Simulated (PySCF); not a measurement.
The dipole of `F[C@H]1CCOCOC1` from its density and from atomic charges.

Coordinates (GFN2-xTB, Å) and charges (e) from the PBE0/pcSseg-1 density (PySCF):

```csv
atom,x,y,z,Mulliken,IAO,Hirshfeld,ESP-fitted
F1,-1.230,-1.753,1.126,-0.3444,-0.3382,-0.1194,-0.3143
C2,-0.409,-1.389,0.069,+0.1207,+0.1624,+0.0600,+0.4036
C3,-1.068,-0.239,-0.688,-0.2295,-0.2979,-0.0895,-0.1419
C4,-1.042,1.092,0.073,+0.0437,-0.0634,+0.0012,+0.1615
O5,0.150,1.818,-0.154,-0.5047,-0.3943,-0.1507,-0.3938
C6,1.277,1.291,0.467,+0.3033,+0.1284,+0.0659,+0.1152
O7,1.648,0.013,0.037,-0.5159,-0.3974,-0.1450,-0.3126
C8,0.980,-1.058,0.658,+0.0724,-0.0799,-0.0065,-0.1634
H9,-0.361,-2.273,-0.578,+0.1096,+0.1386,+0.0428,-0.0007
H10,-2.102,-0.524,-0.886,+0.1347,+0.1525,+0.0473,+0.0407
H11,-0.551,-0.103,-1.639,+0.1375,+0.1599,+0.0447,+0.0836
H12,-1.836,1.744,-0.296,+0.1269,+0.1578,+0.0501,+0.0569
H13,-1.193,0.920,1.148,+0.1061,+0.1210,+0.0324,+0.0345
H14,2.099,1.958,0.191,+0.1211,+0.1666,+0.0523,+0.1244
H15,1.141,1.288,1.568,+0.0778,+0.0953,+0.0302,+0.0725
H16,1.644,-1.920,0.550,+0.1302,+0.1577,+0.0498,+0.1186
H17,0.848,-0.852,1.730,+0.1107,+0.1311,+0.0338,+0.1152
```

Problem. Compute μ = Σ q r for each scheme (1 e·Å = 4.803 D) and compare with the dipole of the full density.

Solution. The full density gives (-0.13, -0.42, 0.11) D, 0.46 D in size; dipole vectors point from the negative to the positive end.

```csv
scheme,μx,μy,μz,size (D),share of the full size (%),angle to the full dipole (°)
Mulliken,0.00,-0.44,0.54,0.70,153,39
IAO,0.20,-0.44,-0.03,0.49,106,45
Hirshfeld,0.08,-0.13,0.01,0.16,34,50
ESP-fitted,-0.11,-0.40,0.15,0.44,96,5
```

Problem. Which set comes closest?

Solution. Length of the difference vector: ESP-fitted 0.04 D, IAO 0.36 D, Hirshfeld 0.38 D, Mulliken 0.45 D. Closest: ESP-fitted. The schemes that divide the density aren't constrained to reproduce the dipole.

Problem. What is left for the Hirshfeld atoms' own dipoles?

Solution. The Hirshfeld atoms' densities add up to the full density, so μ = Σ q r + Σ (atomic dipoles). The atomic dipoles sum to (-0.13, -0.42, 0.11) − (0.08, -0.13, 0.01) = (-0.21, -0.29, 0.10) D, 0.38 D in size.

Problem. With the origin at the mean of the coordinates, (0.000, 0.001, 0.199) Å, which are the largest single terms, by size, of the ESP-fitted dipole along the direction of the full one?

Solution. O5 +3.43, F1 -3.32, C2 +2.66, H14 -1.44, C6 -0.82 D; all 17 atoms together +0.44 D. The single terms depend on the origin, their sum doesn't.

Problem. Give the size of the full dipole in other units.

Solution. 0.46 D = 0.180 au = 0.095 e·Å = 1.53 × 10⁻³⁰ C·m.

The structure is a single GFN2-xTB conformer in the gas phase; no vibrational or solvent corrections.

Run time: the PBE0/pcSseg-1 NMR shielding run behind this (17 atoms in its input) took 50 s on one thread of Arm Neoverse N1, with a peak memory of 0.83 GiB. The host was shared with other jobs, which can slow a run.
